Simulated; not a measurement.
The numbers below are computed, except where a source is named.
Polarisability of neutral uranium, [Rn] 5f3 6d1 7s2, at imaginary frequency. Level of theory: scalar-relativistic Kohn-Sham, LDA (Slater exchange, Perdew-Wang correlation), spin-polarised, spherical densities, finite nucleus; open shells are filled with parallel spins first (spin-orbit coupling, left out, can overturn this in heavy ions); Fermi nuclear charge, rms radius 5.8571 fm (a radial shooting solver on a logarithmic mesh with Libxc functionals). Response by self-consistent Sternheimer equations with the Hartree and adiabatic LDA kernel, the relativistic mass of each level held fixed and spin-orbit coupling left out.

w (hartree)  alpha1(iw) (bohr^3)
0.00266                    145.7
0.0143                     143.7
0.0360                     134.5
0.0697                     114.1
0.118                      85.57
0.186                      57.72
0.280                      36.84
0.413                      23.26
0.605                      14.78
0.892                      9.289
1.35                       5.558
2.12                       3.030
3.59                       1.430
6.94                      0.5215
17.5                      0.1157

Static values: alpha1 = 145.8 bohr^3 (21.60 angstrom^3; uncoupled 294.5). Recommended static value: 129 bohr^3 (Schwerdtfeger and Nagle, 2023 table).

Time and hardware: the calculation behind this took 4.4 s of wall time on one thread (processor not recorded).
